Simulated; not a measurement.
Species: Te0.5+. Configuration: [Kr] 4d10 5s2 5p(up 2.5, down 1) (fractional occupations, a model configuration).

All-electron calculation, scalar-relativistic Kohn-Sham, BLYP, spin-polarised, spherical densities, point nucleus. Program: a radial shooting solver on a logarithmic mesh with Libxc functionals.

Energy parts (eV):
total: -184901.598
kinetic: 193743.626
electron-nucleus: -447054.917
Hartree: 73200.475
exchange-correlation: -4790.781

Orbitals (lengths in bohr, moments of r in powers of bohr; r(max) is where P^2 peaks):
| orbital | occ. | eigenvalue (eV) | r(max) | <r> |
|---|---|---|---|---|
| 1s up | 1 | -31638.25 | 0.01794 | 0.02781 |
| 1s down | 1 | -31638.21 | 0.01794 | 0.02781 |
| 2s up | 1 | -4855.240 | 0.1014 | 0.1198 |
| 2s down | 1 | -4855.222 | 0.1014 | 0.1198 |
| 2p up | 3 | -4359.231 | 0.08122 | 0.1047 |
| 2p down | 3 | -4359.197 | 0.08122 | 0.1047 |
| 3s up | 1 | -969.2497 | 0.2926 | 0.3222 |
| 3s down | 1 | -969.2130 | 0.2927 | 0.3222 |
| 3p up | 3 | -808.0576 | 0.2863 | 0.3203 |
| 3p down | 3 | -808.0159 | 0.2863 | 0.3203 |
| 3d up | 5 | -564.2510 | 0.2378 | 0.2968 |
| 3d down | 5 | -564.2114 | 0.2378 | 0.2968 |
| 4s up | 1 | -168.3991 | 0.7007 | 0.7645 |
| 4s down | 1 | -168.3109 | 0.7008 | 0.7644 |
| 4p up | 3 | -118.4345 | 0.7376 | 0.8212 |
| 4p down | 3 | -118.3440 | 0.7377 | 0.8209 |
| 4d up | 5 | -45.7568 | 0.8105 | 0.9733 |
| 4d down | 5 | -45.6078 | 0.8104 | 0.9707 |
| 5s up | 1 | -19.3829 | 1.785 | 2.057 |
| 5s down | 1 | -18.5320 | 1.774 | 2.055 |
| 5p up | 2.5 | -9.9015 | 2.132 | 2.561 |
| 5p down | 1 | -9.0522 | 2.130 | 2.599 |

The highest occupied level is 5p down at -9.052 eV. Spin moment in Bohr magnetons: 1.5. The density falls to 0.001 e/bohr^3 at r = 4.44 bohr. Summed over all electrons, <r^2> = 55.37 bohr^2, which gives a Langevin (diamagnetic) susceptibility term of -43.9 x 10^-6 cm^3/mol.

The calculation behind this took 0.29 s (wall time) on one thread (processor not recorded).
